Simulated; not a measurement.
Species: Rf2+. Configuration: [Rn] 5f14 7s1 7f1 (not the ground configuration). All-electron calculation, Dirac Kohn-Sham, BLYP, spin-unpolarised, spherical densities, finite nucleus; open shells are shared between the two j in proportion to 2j + 1; Fermi nuclear charge, rms radius 5.95 fm (estimated from 0.836 A^(1/3) + 0.57 fm). Program: a radial shooting solver on a logarithmic mesh with Libxc functionals.

Unscreened Slater integrals over Kohn-Sham orbitals (cm^-1). Large and small components are both included.

F0(7f7/2,7f7/2): 20862
F2(7f7/2,7f7/2): 11076
F4(7f7/2,7f7/2): 7778.7
F6(7f7/2,7f7/2): 6009.9
F0(7f7/2,7f5/2): 20875
F2(7f7/2,7f5/2): 11115
F4(7f7/2,7f5/2): 7811.7
G2(7f7/2,7f5/2): 11112
G4(7f7/2,7f5/2): 7810.4
G6(7f7/2,7f5/2): 6035.2
F0(7f7/2,7s1/2): 28235
G3(7f7/2,7s1/2): 4008.5
F0(7f7/2,5f7/2): 29647
F2(7f7/2,5f7/2): 2036.2
F4(7f7/2,5f7/2): 717.80
F6(7f7/2,5f7/2): 430.13
G0(7f7/2,5f7/2): 501.18
G2(7f7/2,5f7/2): 546.42
G4(7f7/2,5f7/2): 421.74
G6(7f7/2,5f7/2): 329.21
F0(7f5/2,7f5/2): 20888
F2(7f5/2,7f5/2): 11155
F4(7f5/2,7f5/2): 7847.0
F0(7f5/2,7s1/2): 28190
G3(7f5/2,7s1/2): 3975.2
F0(7f5/2,5f7/2): 29574
F2(7f5/2,5f7/2): 2002.2
F4(7f5/2,5f7/2): 693.28
G2(7f5/2,5f7/2): 502.38
G4(7f5/2,5f7/2): 390.99
G6(7f5/2,5f7/2): 305.94
F0(7s1/2,7s1/2): 72477
F0(7s1/2,5f7/2): 91246
G3(7s1/2,5f7/2): 5240.3
F0(5f7/2,5f7/2): 209800
F2(5f7/2,5f7/2): 104470
F4(5f7/2,5f7/2): 68495
F6(5f7/2,5f7/2): 50424

Time and hardware: the run behind this needed 0.3 s of wall time on one thread (processor not recorded).
